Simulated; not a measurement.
`[F][In-]1([Cl])[O]C=CC=[O+]1` + H–F → `[F][In]([F])[Cl]` + `O=C/C=C\O` at 298.15 K and 1 bar (ligand exchange at the In–O bond).

Program: an electronic-structure code. Geometries: PBE0-D4/def2-TZVP. ΔE: electronic, gas phase. CCSD(T)/CBS is the MP2 limit (def2-TZVPP, def2-QZVPP) plus CCSD(T) − MP2 in def2-TZVPP, frozen cores. This one scheme is used for every species. def2 core potentials past Kr. For In outer-core shells are correlated without core-valence functions, which leaves a few kJ/mol of doubt a bond. Each species was taken in one conformer, which may not be the lowest.

| species | CCSD(T)/CBS energy (Eh) | H − E (kJ/mol) | S (J/(mol·K)) |
| --- | --- | --- | --- |
| `[F][In-]1([Cl])[O]C=CC=[O+]1` | -1015.80509 | 186.6 | 418.1 |
| H–F | -100.39570 | 33.5 | 173.6 |
| `[F][In]([F])[Cl]` | -849.27843 | 28.9 | 328.9 |
| `O=C/C=C\O` | -266.88308 | 192.4 | 289.0 |

H − E and S are ideal-gas, rigid-rotor, harmonic terms from PBE0-D4/def2-TZVP, for one conformer and one mirror image of each species. 1 Eh = 2625.50 kJ/mol, R = 8.31446 J/(mol·K).

Question: By hand: ΔE, ΔH, ΔS and ΔG.

Answer: ΔE = (-849.27843) + (-266.88308) − (-1015.80509) − (-100.39570) = 0.03928 Eh = 103.1 kJ/mol. Δ(H − E) = 28.9 + 192.4 − 186.6 − 33.5 = 1.2, so ΔH = 104.3 kJ/mol. ΔS = 328.9 + 289.0 − 418.1 − 173.6 = 26.2 J/(mol·K). ΔG = 104.3 − 298.15 × (26.2)/1000 = 96.5 kJ/mol.

Question: By hand: the equilibrium constant, and the temperature at which ΔG would vanish if ΔH and ΔS stayed fixed.

Answer: log₁₀ K = −ΔG/(RT ln 10) = -16.9. ΔG = 0 at ΔH/ΔS = 3981 K, far beyond where these terms or the molecules hold.

ΔH outweighs TΔS. A doubt of 5 kJ/mol in ΔE shifts log₁₀ K by 0.9 here. Other conformers and mirror images would add mixing entropy, several J/(mol·K) or more a flexible species. Modes under 60 cm⁻¹, often nearly free rotors, make the harmonic entropy too high. These are equilibria of isolated gas molecules and say nothing of rates. Largest T1 diagnostic: 0.018 (customary marks: 0.02 for closed shells, 0.045 for open ones).

Wall-clock times of runs on species here (2 to 11 atoms): CCSD(T)/def2-QZVPP single point, 0.75 s on 2 threads; MP2/def2-QZVPP single point (3 runs), 6.5 to 17 s each on 2 threads, plus one NVIDIA H100 GPU for one of the runs; PBE0-D4/def2-TZVP relaxation (4 runs), 0.76 to 47 s each on 2 threads, plus one NVIDIA H100 GPU for one of the runs; PBE0-D4/def2-TZVP vibrational analysis (4 runs), 1.2 s to 2.3 min each on 2 threads, plus one NVIDIA H100 GPU for one of the runs. The processor was AMD EPYC 7R13 (where recorded). Some hosts and some GPUs were shared with other jobs. The program was a development build.
